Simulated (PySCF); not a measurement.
Intended: CH$_{6}$OSi (SMILES C[SiH2]O), singlet, at a GFN2-xTB geometry, PBE0/6-31G (PySCF).

PySCF was given this input:
```python
from pyscf import gto, scf, dft

mol = gto.M(
    atom='''
Si   -0.173983    0.458369    0.184562
C     1.565465   -0.269902   -0.038713
O    -1.323867   -0.553635   -0.368900
H    -0.397832    1.625983   -0.656551
H    -0.389348    0.731492    1.610249
H     1.713503   -1.161687    0.566309
H     2.329065    0.445080    0.249722
H     1.749830   -0.544005   -1.074306
H    -1.371316   -1.465537   -0.095823
''',
    basis='6-31g',
    charge=0,
    spin=0,
    verbose=4,
)

mf = dft.RKS(mol)
mf.xc = '0.25*HF + PBE, PBE'
mf.kernel()
```

Output, abridged:

```
PySCF version 2.14.0

[INPUT] verbose = 4
[INPUT] num. atoms = 9
[INPUT] num. electrons = 34
[INPUT] charge = 0
[INPUT] spin (= nelec alpha-beta = 2S) = 0
[INPUT] symmetry False subgroup None
[INPUT] Mole.unit = angstrom
[INPUT] Symbol           X                Y                Z      unit          X                Y                Z       unit  Magmom
[INPUT]  1 Si    -0.173983000000   0.458369000000   0.184562000000 AA   -0.328780220330   0.866191873991   0.348771633002 Bohr   0.0
[INPUT]  2 C      1.565465000000  -0.269902000000  -0.038713000000 AA    2.958300107592  -0.510040860472  -0.073156967460 Bohr   0.0
[INPUT]  3 O     -1.323867000000  -0.553635000000  -0.368900000000 AA   -2.501746055350  -1.046218522974  -0.697119967352 Bohr   0.0
[INPUT]  4 H     -0.397832000000   1.625983000000  -0.656551000000 AA   -0.751793523588   3.072662553199  -1.240701576809 Bohr   0.0
[INPUT]  5 H     -0.389348000000   0.731492000000   1.610249000000 AA   -0.735761087147   1.382319542310   3.042929602355 Bohr   0.0
[INPUT]  6 H      1.713503000000  -1.161687000000   0.566309000000 AA    3.238051383621  -2.195270272468   1.070168911876 Bohr   0.0
[INPUT]  7 H      2.329065000000   0.445080000000   0.249722000000 AA    4.401294976310   0.841079303521   0.471906187279 Bohr   0.0
[INPUT]  8 H      1.749830000000  -0.544005000000  -1.074306000000 AA    3.306699464548  -1.028020460394  -2.030144113977 Bohr   0.0
[INPUT]  9 H     -1.371316000000  -1.465537000000  -0.095823000000 AA   -2.591411670234  -2.769463555417  -0.181079226434 Bohr   0.0

nuclear repulsion = 117.314665567368
number of shells = 29
number of NR pGTOs = 114
number of NR cGTOs = 43
basis = 6-31g
ecp = {}

******** <class 'pyscf.dft.rks.RKS'> ********
method = RKS
initial guess = minao
damping factor = 0
level_shift factor = 0
DIIS = <class 'pyscf.scf.diis.CDIIS'>
diis_start_cycle = 1
diis_space = 8
diis_damp = 0
SCF conv_tol = 1e-09
SCF conv_tol_grad = None
SCF max_cycles = 50
direct_scf = True
direct_scf_tol = 1e-13
XC library pyscf.dft.libxc version 7.1.2
    S. Lehtola, C. Steigemann, M. J. T. Oliveira, and M. A. L. Marques,  SoftwareX 7, 1–5 (2018)
XC functionals = 0.25*HF + PBE, PBE
    J. P. Perdew, K. Burke, and M. Ernzerhof,  Phys. Rev. Lett. 77, 3865 (1996)
    J. P. Perdew, K. Burke, and M. Ernzerhof,  Phys. Rev. Lett. 78, 1396 (1997)
    J. P. Perdew, K. Burke, and M. Ernzerhof,  Phys. Rev. Lett. 77, 3865 (1996)
    J. P. Perdew, K. Burke, and M. Ernzerhof,  Phys. Rev. Lett. 78, 1396 (1997)
radial grids:
    Treutler-Ahlrichs [JCP 102, 346 (1995); DOI:10.1063/1.469408] (M4) radial grids

becke partition: Becke, JCP 88, 2547 (1988); DOI:10.1063/1.454033
pruning grids: <function nwchem_prune>
grids dens level: 3
symmetrized grids: False
atomic radii adjust function: <function treutler_atomic_radii_adjust>
small_rho_cutoff = 0
Set gradient conv threshold to 3.16228e-05
Initial guess from minao.
tot grids = 106232
init E= -415.074306593355
  HOMO = -0.4619508394365  LUMO = -0.0964274742564037  gap/eV = 9.94640
cycle= 1 E= -414.878627726066  delta_E= 0.196  |g|= 1.03  |ddm|= 2.54
  HOMO = -0.168995378700953  LUMO = 0.0274267810617643  gap/eV = 5.34492
cycle= 2 E= -414.652164664028  delta_E= 0.226  |g|= 1.46  |ddm|= 2.08
  HOMO = -0.380921316705961  LUMO = -0.0149542071458377  gap/eV = 9.95847
cycle= 3 E= -415.091124043734  delta_E= -0.439  |g|= 0.123  |ddm|= 1.46
  HOMO = -0.385170209433359  LUMO = -0.01084725106804  gap/eV = 10.18585
cycle= 4 E= -415.094256121898  delta_E= -0.00313  |g|= 0.0554  |ddm|= 0.156
  HOMO = -0.383029519617542  LUMO = -0.00948309529953395  gap/eV = 10.16472
cycle= 5 E= -415.0950732357  delta_E= -0.000817  |g|= 0.00249  |ddm|= 0.0492
  HOMO = -0.38313405664562  LUMO = -0.00931843605497029  gap/eV = 10.17204
cycle= 6 E= -415.095075835478  delta_E= -2.6e-06  |g|= 0.000287  |ddm|= 0.00532
  HOMO = -0.38321531709907  LUMO = -0.00937658109283923  gap/eV = 10.17267
cycle= 7 E= -415.095075874029  delta_E= -3.86e-08  |g|= 5.75e-05  |ddm|= 0.000691
  HOMO = -0.383205729610416  LUMO = -0.00936667351220999  gap/eV = 10.17268
cycle= 8 E= -415.095075875236  delta_E= -1.21e-09  |g|= 1.26e-05  |ddm|= 0.000108
  HOMO = -0.383207735720379  LUMO = -0.00936878352054626  gap/eV = 10.17268
cycle= 9 E= -415.095075875293  delta_E= -5.74e-11  |g|= 1.8e-06  |ddm|= 2.39e-05
  HOMO = -0.38320706120889  LUMO = -0.00936833074894117  gap/eV = 10.17267
Extra cycle  E= -415.095075875295  delta_E= -2.05e-12  |g|= 1.4e-06  |ddm|= 4.51e-06
converged SCF energy = -415.095075875295
```

Problem. Diagnose this run.

Solution. The exchange weights add up to more than one. The run ends without an error, but with the wrong result: -415.09508 Eh against -406.10872 Eh for the correct input (-8.99 Eh). Signs: functional in use 0.25*HF + PBE, PBE in place of pbe0. Mend: '0.25*HF + 0.75*PBE, PBE'.
```diff
 mf = dft.RKS(mol)
-mf.xc = '0.25*HF + PBE, PBE'
+mf.xc = 'pbe0'
 mf.kernel()
```
